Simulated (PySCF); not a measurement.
**What settings do to a single point of [Bi(NH2)]2+**

The sound run of [Bi(NH2)]2+ (singlet) uses PySCF 2.14.0, RKS PBE0, Bi def2-SVP with ECP60, N def2-SVP, H def2-SVP; non-relativistic Hamiltonian with scalar-relativistic core potentials where named; density fitting; no spin-orbit coupling, grid (50, 194), threshold 1e-8 Eh and 55 cycles, at the relaxed geometry:

```xyz
4

Bi    0.0000    0.0000   -0.0803
N     0.0000    0.0000    1.9390
H     0.8517    0.0000    2.5337
H    -0.8517    0.0000    2.5337
```

There Bi1 has a Mulliken charge of 1.79 e and the dipole about the centre of mass is 3.12 D. Each run below changes one thing and starts from free metal ions and neutral atoms unless it says otherwise; with 55 cycles, smearing, a level shift and second-order steps follow where DIIS fails, and their cycles count. Energy shifts count from the sound run.

```csv
change,outcome,cycles,energy shift (eV),largest force component (eV/Å),charge on Bi1 (e),dipole about the centre of mass (D)
"grid (10, 14)",converged,11,23.36,0.95,1.68,3.36
```

Problem. One further run converged with energy shift (eV) 96.00, largest force component (eV/Å) 23.66, charge on Bi1 (e) 0.91, dipole about the centre of mass (D) 4.52. Which change was it?
A. threshold 0.0001
B. all coordinates × 1.12
C. spin (2S) set to 12, limit 79 cycles

Solution. C.

Problem. And the other changes listed?

Solution. 
```csv
change,outcome,cycles,energy shift (eV),largest force component (eV/Å),charge on Bi1 (e),dipole about the centre of mass (D)
all coordinates × 1.12,converged,11,1.03,3.66,1.74,3.75
threshold 0.0001,converged,7,0.0039,0.11,1.81,2.95
```

Unsound on purpose, so not properties of the compound: spin (2S) set to 12, limit 79 cycles; grid (10, 14).

Forces carry noise of the integration grid, about 0.01 to 0.03 eV/Å.

Timing: 6 timed runs behind this (inputs of 4 atoms) needed 0.4 to 3 s of wall time each (median 0.95 s), on 2 threads of Arm Neoverse V2. The hosts were shared with other jobs.
